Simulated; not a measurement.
The numbers below are computed, except where a source is named.
All-electron atom: Tb XVI in [Kr] 4d10 4f4. Code: a radial shooting solver on a logarithmic mesh with Libxc functionals. Model: Dirac Kohn-Sham, PBE, spin-unpolarised, spherical densities, point nucleus; open shells are shared between the two j in proportion to 2j + 1.

Unscreened Slater integrals over Kohn-Sham orbitals (eV). Large and small components are both included.

\begin{tabular}{lr}
integral & value \\ \hline
F0(4f7/2,4f7/2) & 38.771 \\
F2(4f7/2,4f7/2) & 19.695 \\
F4(4f7/2,4f7/2) & 12.644 \\
F6(4f7/2,4f7/2) & 9.1837 \\
F0(4f7/2,4f5/2) & 38.888 \\
F2(4f7/2,4f5/2) & 19.743 \\
F4(4f7/2,4f5/2) & 12.673 \\
G2(4f7/2,4f5/2) & 19.686 \\
G4(4f7/2,4f5/2) & 12.637 \\
G6(4f7/2,4f5/2) & 9.1785 \\
F0(4f7/2,4d5/2) & 39.688 \\
F2(4f7/2,4d5/2) & 19.890 \\
F4(4f7/2,4d5/2) & 12.928 \\
G1(4f7/2,4d5/2) & 22.915 \\
G3(4f7/2,4d5/2) & 14.860 \\
G5(4f7/2,4d5/2) & 10.645 \\
F0(4f7/2,4d3/2) & 39.965 \\
F2(4f7/2,4d3/2) & 20.031 \\
G3(4f7/2,4d3/2) & 14.978 \\
G5(4f7/2,4d3/2) & 10.719 \\
F0(4f5/2,4f5/2) & 39.007 \\
F2(4f5/2,4f5/2) & 19.793 \\
F4(4f5/2,4f5/2) & 12.702 \\
F0(4f5/2,4d5/2) & 39.811 \\
F2(4f5/2,4d5/2) & 19.929 \\
F4(4f5/2,4d5/2) & 12.947 \\
G1(4f5/2,4d5/2) & 22.894 \\
G3(4f5/2,4d5/2) & 14.850 \\
G5(4f5/2,4d5/2) & 10.639 \\
F0(4f5/2,4d3/2) & 40.090 \\
F2(4f5/2,4d3/2) & 20.074 \\
G1(4f5/2,4d3/2) & 23.213 \\
G3(4f5/2,4d3/2) & 15.023 \\
F0(4d5/2,4d5/2) & 41.053 \\
F2(4d5/2,4d5/2) & 21.014 \\
F4(4d5/2,4d5/2) & 14.151 \\
F0(4d5/2,4d3/2) & 41.347 \\
F2(4d5/2,4d3/2) & 21.142 \\
G2(4d5/2,4d3/2) & 21.093 \\
G4(4d5/2,4d3/2) & 14.205 \\
F0(4d3/2,4d3/2) & 41.650 \\
F2(4d3/2,4d3/2) & 21.285 \\
\end{tabular}

The run behind this needed 0.14 s of wall time on one thread (processor not recorded).
